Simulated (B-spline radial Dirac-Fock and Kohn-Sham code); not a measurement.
## Form factor and incoherent scattering function of Rn⁴³⁺

System: the Rn⁴³⁺ ion, configuration 1s2 2s2 2p6 3s2 3p6 3d10 4s2 4p6 4d7.

Level of theory: relativistic Hartree-Fock (Dirac-Fock) wave functions, averaged over the configuration; a radial B-spline solver. f₀ is the Fourier transform of the spherical electron density, S the Waller-Hartree incoherent function, and s = sin θ/λ.

```tsv
s (Å⁻¹)	f₀	S
0	43.000	0.000
0.05	42.953	0.040
0.1	42.812	0.158
0.15	42.580	0.353
0.2	42.258	0.622
0.25	41.850	0.960
0.3	41.360	1.361
0.35	40.793	1.821
0.4	40.155	2.331
0.45	39.452	2.884
0.5	38.691	3.475
0.6	37.024	4.738
0.7	35.213	6.068
0.8	33.318	7.420
0.9	31.395	8.762
1	29.494	10.072
1.1	27.657	11.338
1.2	25.919	12.554
1.4	22.819	14.840
1.6	20.274	16.940
1.8	18.252	18.862
2	16.654	20.604
2.5	13.750	24.185
3	11.448	26.890
3.5	9.401	29.054
4	7.719	30.865
5	5.652	33.712
6	4.703	35.801
```

f₀ starts at the number of electrons, 43, and has fallen to half at s ≈ 1.50 Å⁻¹. The sum of ⟨r²⟩ over the electrons is 2.553 bohr².

Values without a named source are computed, but for edge energies of neutral atoms, which are taken from tables.
